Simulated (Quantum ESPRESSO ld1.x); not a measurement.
Input (ld1.x (Quantum ESPRESSO 7.5)):

```
 &input
    zed=101.0,
    iswitch=1,
    rel=2,
    dft='RXC-VWN',
    config='[Kr] 4d10 4f5 5s0 5p0',
    rel_dist='energy',
    lsmall=.true.,
    prefix='ld1',
    max_out_wfc=37,
    file_charge='ld1.rho',
 /
```

Command: `OMP_NUM_THREADS=1 ld1.x < ld1.in > ld1.out`

It prints (banner and zero overlaps left out):

```
     Program LD1 v.7.5 starts

     --------------------------- All-electron run ----------------------------

     dirac relativistic calculation

     atomic number is101.00
     dft =RXC-VWN   lsd =0 sic =0 latt =0  beta=0.20 tr2=1.0E-14
     Exchange-correlation= RXC-VWN
                           (   3   2   0   0   0   0   0)
     mesh =2153 r(mesh) =  99.57185 a.u. xmin = -8.00 dx = 0.00800
     1 Ry =  13.60569312 eV, c = 137.03599908

     n l j   nl                  e(Ry)          e(Ha)          e(eV)
     Spin orbit split results
     1 0 0.5 1S 1( 2.00)    -10830.2778     -5415.1389   -147353.4361
     2 0 0.5 2S 1( 2.00)     -2237.2216     -1118.6108    -30438.9505
     2 1 0.5 2P 1( 2.00)     -2168.0353     -1084.0176    -29497.6226
     2 1 1.5 2P 1( 4.00)     -1722.2480      -861.1240    -23432.3777
     3 0 0.5 3S 1( 2.00)      -705.0648      -352.5324     -9592.8948
     3 1 0.5 3P 1( 2.00)      -674.3119      -337.1559     -9174.4807
     3 1 1.5 3P 1( 4.00)      -567.6988      -283.8494     -7723.9356
     4 0 0.5 4S 1( 2.00)      -298.5863      -149.2932     -4062.4740
     4 1 0.5 4P 1( 2.00)      -284.5727      -142.2864     -3871.8094
     4 1 1.5 4P 1( 4.00)      -251.8578      -125.9289     -3426.7004
     3 2 1.5 3D 1( 4.00)      -522.1410      -261.0705     -7104.0907
     3 2 2.5 3D 1( 6.00)      -501.6514      -250.8257     -6825.3148
     4 2 1.5 4D 1( 4.00)      -230.8316      -115.4158     -3140.6240
     4 2 2.5 4D 1( 6.00)      -224.6661      -112.3330     -3056.7374
     4 3 2.5 4F 1( 5.00)      -198.5228       -99.2614     -2701.0402
     4 3 3.5 4F 1( 0.00)      -196.6192       -98.3096     -2675.1406
     5 0 0.5 5S 1( 0.00)      -162.2129       -81.1064     -2207.0187
     5 1 0.5 5P 1( 0.00)      -155.5898       -77.7949     -2116.9065
     5 1 1.5 5P 1( 0.00)      -142.5138       -71.2569     -1938.9994
     Averaged results
     1 0     1S 1( 2.00)    -10830.2778     -5415.1389   -147353.4361
     2 0     2S 1( 2.00)     -2237.2216     -1118.6108    -30438.9505
     2 1     2P 1( 6.00)     -1870.8438      -935.4219    -25454.1260
     3 0     3S 1( 2.00)      -705.0648      -352.5324     -9592.8948
     3 1     3P 1( 6.00)      -603.2365      -301.6182     -8207.4506
     4 0     4S 1( 2.00)      -298.5863      -149.2932     -4062.4740
     4 1     4P 1( 6.00)      -262.7628      -131.3814     -3575.0701
     3 2     3D 1(10.00)      -509.8472      -254.9236     -6936.8252
     4 2     4D 1(10.00)      -227.1323      -113.5661     -3090.2920
     4 3     4F 1( 5.00)      -197.4350       -98.7175     -2686.2404
     5 0     5S 1( 0.00)      -162.2129       -81.1064     -2207.0187
     5 1     5P 1( 0.00)      -146.8725       -73.4362     -1998.3018

     final scf error:  3.4E-15 reached in  38 iterations

     Etot =  -68170.349391 Ry,  -34085.174696 Ha, -927504.853903 eV

     Ekin =   89524.676029 Ry,   44762.338014 Ha, 1218045.268983 eV
     Encl = -172385.279846 Ry,  -86192.639923 Ha,-2345421.216511 eV
     Eh   =   15408.931254 Ry,    7704.465627 Ha,  209649.189995 eV
     Exc  =    -718.676828 Ry,    -359.338414 Ha,   -9778.096370 eV
```

Run on one thread of a shared host, so times are rough (Intel(R) Xeon(R) Processor @ 2.60GHz): 0.77 s of CPU time, 0.8 s wall, 38 iterations on 2153 mesh points.
